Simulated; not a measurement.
P3+, 12 electrons, occupied as [He] 2s2 2p5.5 3s2 4s0.5 (fractional occupations, a model configuration). All-electron calculation, scalar-relativistic Kohn-Sham, r2SCAN, spin-polarised, spherical densities, finite nucleus; open shells are filled with parallel spins first; meta-GGA in the generalised Kohn-Sham scheme; Fermi nuclear charge, rms radius 3.1889 fm. Program: a radial shooting solver on a logarithmic mesh with Libxc functionals.

Normalised radial functions P(r) = r R(r), r in bohr:

r,2p up,4s up
0.008237,0.0073,0.0387
0.01064,0.0118,0.0481
0.01385,0.0195,0.0594
0.0179,0.0314,0.0719
0.02312,0.0503,0.0852
0.02986,0.0796,0.0981
0.03889,0.1261,0.1091
0.05023,0.1936,0.1142
0.06489,0.2906,0.1097
0.08449,0.4290,0.0898
0.1091,0.6037,0.0514
0.141,0.8139,-0.0073
0.1821,1.0417,-0.0812
0.2371,1.2547,-0.1571
0.3063,1.3860,-0.2040
0.3957,1.3871,-0.1937
0.5152,1.2252,-0.1015
0.6656,0.9371,0.0580
0.8597,0.5991,0.2357
1.111,0.3066,0.3454
1.446,0.1178,0.2839
1.868,0.0336,0.0286
2.413,0.0059,-0.3381
3.142,0.0005,-0.6051
4.059,0.0000,-0.5828
5.243,0.0000,-0.3462
6.773,0.0000,-0.1209
8.819,0.0000,-0.0215
11.39,0.0000,-0.0019

2p up: eigenvalue -182.09 eV, 0 radial nodes, <r> = 0.472 bohr, 90 % of the charge inside 0.783 bohr. 4s up: eigenvalue -19.895 eV, 3 radial nodes at r = 0.137, 0.612, 1.91 bohr, <r> = 3.67 bohr, 90 % of the charge inside 5.16 bohr.

Cost: the run behind this took 0.23 s of wall time on one thread of Intel Xeon Platinum 8259CL. The host was shared with other jobs.
